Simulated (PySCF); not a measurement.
**Telling isomers of C3H8ClFSi2 apart by NMR**

PySCF calculation with PBE0/pcSseg-1 with gauge-including orbitals and GFN2-xTB structure; in vacuum, single conformer, fast rotation and ring inversion assumed for equivalent nuclei, no relativistic terms.

Scale: 1H, 13C vs TMS (reference shieldings calculated alike). Splittings of carbon signals by F and P are missing where no couplings were computed. Where no couplings were computed, multiplicities follow the n + 1 count of equivalent neighbours, and m marks all less simple cases (inequivalent or close neighbours, rings, F or P nearby). Shifts are as computed. Against solution values, carbons near 30 ppm lie about +3 ppm off and those near 130 ppm about +5 ppm. Of 1309 compounds with measured shifts, 239 miss one by over three times the rms of a fit or turn the order of signals round; such compounds aren't used in these exercises.

(1) Tabulate the signals of `F/C([SiH3])=C\C[SiH2]Cl`, `C[Si@H](Cl)/C(F)=C\[SiH3]` and their relative energies.

(2) What is the quickest way to tell F/C([SiH3])=C\C[SiH2]Cl from C[Si@H](Cl)/C(F)=C\[SiH3]?

Results:

(1) 
```json
{"SMILES": "F/C([SiH3])=C\\C[SiH2]Cl", "carbon types": "1×C 1×CH 1×CH2", "δC": "169.0, 129.4, 19.1", "δH": "5.78 (m, 1H), 5.14 (t, 2H), 4.23 (m, 3H), 2.12 (m, 2H)", "E rel. (kcal/mol)": "6.6"}
{"SMILES": "C[Si@H](Cl)/C(F)=C\\[SiH3]", "carbon types": "1×C 1×CH 1×CH3", "δC": "185.9, 116.5, 3.3", "δH": "6.24 (m, 1H), 5.29 (m, 1H), 4.30 (d, 3H), 0.64 (d, 3H)", "E rel. (kcal/mol)": "0.0"}
```

Energies are electronic energies at PBE0/pcSseg-1 on these geometries, without zero-point or thermal terms, each for the one conformer computed, which needn't be the lowest.

(2) Both give the same number of carbon signals, but DEPT or the intensities differ. The first has an allylic sp3 CH2 bonded to Si at 19.1 ppm, the second a methyl carbon bonded to Si (CH3) at 3.3 ppm. Their most deshielded carbons lie at 169.0 and 185.9 ppm. In the proton spectra the most deshielded non-exchanging signals are 5.78 (m, 1H) and 6.24 (m, 1H).

Run times: of two timed runs behind this (PBE0/pcSseg-1 NMR shielding; inputs of 15 atoms), the shorter took 51 s of wall time and the longer 58 s, on one thread of Arm Neoverse N1 or Intel Xeon at 2.5 GHz. The hosts were shared with other jobs.
